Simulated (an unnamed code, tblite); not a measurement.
Forces on the cluster B₂C₄ at its r2SCAN-D4/def2-SVP geometry. The state is a singlet with charge 0.

The xTB rows come from tblite. The restricted singlet is unstable towards broken spin symmetry in Hartree–Fock (as tested in another run); at PBE-D4/def2-TZVP this wasn't settled. Another isomer (singlet) lies 1.93 eV lower at PBE0-D4/def2-TZVP; other spin states weren't run for this one.

GFN1-xTB (tblite), largest force 1.68 eV/Å:

```xyz
6
positions Å, forces eV/Å
B    -0.104    0.886    0.842    1.048   -0.791    1.054
B     0.356   -0.628    0.992   -0.761    1.085    1.039
C    -0.676    0.963   -0.577   -0.216   -1.284   -0.191
C    -0.788   -0.455   -0.246   -0.429    0.329   -0.673
C     0.534   -1.108   -0.452    0.110    1.176   -0.581
C     0.678    0.342   -0.559    0.248   -0.515   -0.649
```

GFN2-xTB (tblite), largest force 1.80 eV/Å:

```
B 0.825 -1.545 0.417
B -0.743 1.630 0.187
C 0.051 -0.664 -0.083
C -0.113 0.043 -0.135
C -0.096 0.618 -0.243
C 0.075 -0.082 -0.144
```

PBE-D4/def2-TZVP (unnamed code), largest force 0.58 eV/Å:

```
B 0.086 -0.007 0.229
B -0.023 0.072 0.233
C -0.203 0.148 -0.125
C -0.535 -0.217 -0.003
C 0.168 -0.183 -0.130
C 0.507 0.187 -0.204
```

Wall-clock times with 6 atoms in the input: PBE-D4/def2-TZVP single point in the unnamed code, 1.4 s on 4 threads, on Arm Neoverse V2. The times give a sense of scale. The hosts were shared, so the times are rough. The unnamed code was a development build.
